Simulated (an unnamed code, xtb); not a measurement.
One start relaxed at several levels (xtb for GFN2-xTB, else the unnamed code in def2-TZVP with def2 ECPs; the unnamed code runs restricted): Re(O)3(Me) (intended: SMILES [CH3][Re](=[O])(=[O])=[O]), torsions set: O2-Re1-C5-H6 = 120 deg.

```xyz
8

Re     0.7388    -0.0865    -0.8988
O     -0.3235     0.4613    -2.0377
O      1.8672     0.9540    -0.2864
O      0.9871    -1.7134    -0.7563
C     -0.6485     0.0749     0.7900
H     -0.7850    -0.9101     1.2383
H     -1.6062     0.4552     0.4267
H     -0.2298     0.7644     1.5240
```
Charge 0, spin multiplicity 1.

The start has about C3v symmetry, which a relaxation tends to keep; saddle points are then followed down their imaginary modes, and whether a run stops on one can hang on numerical noise. Bonds are judged by distance (1.2 times the sum of covalent radii, 1.32 for bridging hydrogen, 1.5 where pieces are held stiffly; atoms across a flat four-ring of two O, N, S or halogen bridges, and doubly bridged s-block atoms, are not joined).

| level | first stationary point | lowering from it (kcal/mol) | final structure | point group | C–Re bonds (Å) | O–Re bonds (Å) | C–H bonds (Å) | lowest mode (cm⁻¹) | rough cost (core-s, shared machine) |
|---|---|---|---|---|---|---|---|---|---|
| GFN2-xTB | first-order saddle, 108i cm⁻¹ | 0.7 | same bonds | C3v | 2.192 | 1.653 | 1.091 | 110 | - |
| PBE0-D3(BJ) | minimum | 0.0 | same bonds | C3v | 2.074 | 1.696 | 1.092 | 170 | 200 |

The start is eclipsed. GFN2-xTB stopped there, on the saddle of the methyl torsion; the PBE0-D3(BJ) run turned away from it during its first relaxation, so its minimum is not the eclipsed form. Both final structures are staggered.

Spin–orbit coupling is left out, which matters for heavy atoms.
